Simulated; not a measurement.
Two isomers of CH3FSeSi: A = `FC1[SiH2][Se]1`, B = `F[SiH]1C[Se]1`.

Calculated with an electronic-structure code (gas phase, PBE0-D4/def2-TZVP geometries, no zero-point term in ΔE). CBS: MP2 limit from def2 TZ/QZ plus the TZ coupled-cluster correction, frozen cores. Functionals use def2-TZVPP. B3LYP here is the variant with VWN-RPA as its local correlation; programs differ in this. For Se outer-core shells are correlated without core-valence functions, which leaves a few kJ/mol of doubt a bond. Scalar relativity is left out up to krypton.

A:

```xyz
7

F     1.3972   -1.3887    0.0757
C     0.1776   -0.8375    0.3202
Si   -0.2726    0.7894   -0.4533
Se    0.1669    0.6002    1.7247
H    -0.5483   -1.6117    0.5517
H     0.7440    1.4106   -1.3277
H    -1.6647    1.0378   -0.8912
```

B:

```xyz
7

F    -1.8565    0.0582    1.0871
Si   -0.8571   -0.1299   -0.1348
C     0.9333   -0.0278    0.1896
Se    0.2924    1.5774   -0.9087
H    -1.4450   -1.1304   -1.0407
H     1.2857    0.2846    1.1675
H     1.6472   -0.6322   -0.3600
```

Which is lower in electronic energy at CCSD(T)/CBS, and by how much? (Best estimate.)

The program gave: B, by 56.8 kcal/mol.

Give E(B) − E(A) in kcal/mol with MP2/def2-TZVPP, PBE-D4, ωB97M-V, HF/def2-TZVPP, BLYP-D4, LDA (SPW92), B3LYP. (Estimate.)

The calculation gave: MP2/def2-TZVPP -58.7, PBE-D4 -50.8, ωB97M-V -55.3, HF/def2-TZVPP -58.2, BLYP-D4 -52.1, LDA (SPW92) -50.5, B3LYP -54.1. None reverses the order clearly.

Does the order hold for the free energy at 298.15 K (harmonic terms from PBE0-D4)? (Estimate.)

The calculation gave: Yes: G(B) − G(A) = -55.2 kcal/mol.

Largest T1 diagnostic: 0.012.

At CCSD(T), def2-SVP lies +6.6 kcal/mol from the extrapolated value and def2-TZVPP +0.7 kcal/mol. Leaving LDA and LC-ωPBE aside and taking each functional with its dispersion term where it has one, the values, not all of them listed here, spread over 6.1 kcal/mol, from BHLYP-D4 to revPBE-D4.

Wall-clock times of runs on species here (7 atoms): revPBE-D4/def2-TZVPP single point (2 runs), 2.1 to 2.7 s each; PBE-D4/def2-TZVPP single point (2 runs), 2.6 to 3.3 s each; BHLYP-D4/def2-TZVPP single point (2 runs), 3.3 to 4 s each; B97M-V/def2-TZVPP single point (2 runs), 8.5 to 13 s each; PBE0-D4/def2-TZVP relaxation (2 runs), 25 to 40 s each; PBE0-D4/def2-TZVP vibrational analysis (2 runs), 1.7 to 2.2 min each. They ran on 2 threads of AMD EPYC 7B13 or Arm Neoverse V1. The hosts were shared, and the program was a development build.
